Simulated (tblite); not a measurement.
C4H6O2P (charge -1).
Geometry (GFN2-xTB, Å), atoms numbered from 1 in this order:
```xyz
13
C4H6O2P angstrom
C      2.0536    1.5658   -0.1351
C      1.5755    0.4693   -0.2230
C      0.9881   -0.8286   -0.3115
P     -0.8044   -0.7853   -0.9122
C     -1.5197    0.3672    0.3660
O     -1.3604   -2.1571   -0.7250
O     -0.8694   -0.1533   -2.2584
H      2.4434    2.5391   -0.0856
H      1.5094   -1.4425   -1.0527
H      1.0108   -1.3405    0.6533
H     -2.5756    0.4802    0.1252
H     -1.4240   -0.0499    1.3651
H     -1.0316    1.3361    0.3150
```

Method: GFN2-xTB as coded in tblite; computed harmonic values from a numerical Hessian at the method's own geometry, unscaled. Errors from tens to a few hundred cm⁻¹ against measured bands are possible. One conformer, not necessarily the lowest.

Harmonic wavenumbers (cm⁻¹): 55.1, 103.5, 155.4, 223.0, 243.4, 291.1, 294.2, 352.2, 380.0, 456.3, 575.6, 608.7, 669.0, 689.1, 752.3, 803.3, 820.3, 1023.3, 1079.8, 1091.4, 1153.2, 1239.0, 1298.6, 1414.9, 1459.2, 1470.6, 2276.9, 2918.3, 2939.6, 2996.1, 3011.3, 3026.9, 3378.4.

A = 3888, B = 1527, C = 1486 MHz; mass 117.011 u (most abundant isotopes); point group C1, symmetry number 1.

Q: What is the zero-point energy?

A: ½Σν̃ = 19625 cm⁻¹ = 234.77 kJ/mol.

Q: Entropy at 200 K, 1 bar (ideal gas, RRHO, classical rotation)?

A: Translation 159.95, rotation 112.13, vibration 60.46: S = 332.5 J/(mol K).

Q: And Cp and H(200 K) − H(0)?

A: Cp = 106.28 J/(mol K), of which vibrations give 73.03 (their classical limit is 33 R = 274.4); H(200 K) − H(0) = 13.63 kJ/mol without the zero-point energy, 6.98 from vibrations.

Q: Blend soft modes into free rotors: weight 1/[1 + (100 cm⁻¹/ν̃)⁴] for the oscillator and the rest for a rotor with moment μB/(μ + B), μ = h/(8π²ν), B = 10⁻⁴⁴ kg m². What vibrational entropy results?

A: 57.37 J/(mol K) in place of 60.46, which changes −T·S at 200 K by +0.62 kJ/mol.

Q: What must be added to the electronic energy to get the Gibbs energy at 200 K and 1 bar?

A: ZPE + [H(200 K) − H(0)] − T·S = 234.77 + 13.63 − 66.51 = 181.89 kJ/mol.

Q: Which modes carry the vibrational entropy at 200 K?

A: 55.1 cm⁻¹: 16.06; 103.5 cm⁻¹: 10.96; 155.4 cm⁻¹: 7.81; 223.0 cm⁻¹: 5.22; 243.4 cm⁻¹: 4.64; 291.1 cm⁻¹: 3.54 J/(mol K); the other 27 give 12.23 together.

Hindered rotation and anharmonicity are outside this model. Other conformers, if any are populated, would add a mixing term that is left out. The structure is chiral; the term R ln 2 for an equal mix with its mirror image is left out.

Cost: the GFN2-xTB harmonic vibrations run behind this (13 atoms in its input) took 0.51 s of wall time on one thread of Arm Neoverse N1. The host was shared with other jobs, which can slow a run.
